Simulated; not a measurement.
All-electron atom: Be3+ in 1s0.5 2s0.5 (fractional occupations, a model configuration).

All-electron calculation, non-relativistic Kohn-Sham, BLYP, spin-unpolarised, spherical densities, point nucleus; without spin polarisation the odd electron is poorly described. Program: a radial shooting solver on a logarithmic mesh with Libxc functionals.

Energy parts (hartree):
total: -4.99025
kinetic: 4.98007
electron-nucleus: -9.97706
Hartree: 0.58763
exchange-correlation: -0.58089

Orbitals (lengths in bohr, moments of r in powers of bohr; r(max) is where P^2 peaks; r(90%) holds 90 % of the orbital's charge):
| orbital | occ. | eigenvalue (hartree) | r(90%) | r(max) |
|---|---|---|---|---|
| 1s | 0.5 | -7.47898 | 0.662 | 0.2461 |
| 2s | 0.5 | -1.62703 | 2.40 | 1.354 |
| 2p | 0 | -1.56386 | 2.17 | 1.073 |
| 3d | 0 | -0.62771 | 4.40 | 2.517 |

The highest occupied level is 2s at -44.274 eV. The density falls to 0.001 e/bohr^3 at r = 2.54 bohr. Virial ratio -V/T = 2.00204. The electron density at the nucleus is 11.75 e/bohr^3.

Cost: the run behind this took 0.03 s on one thread (processor not recorded).
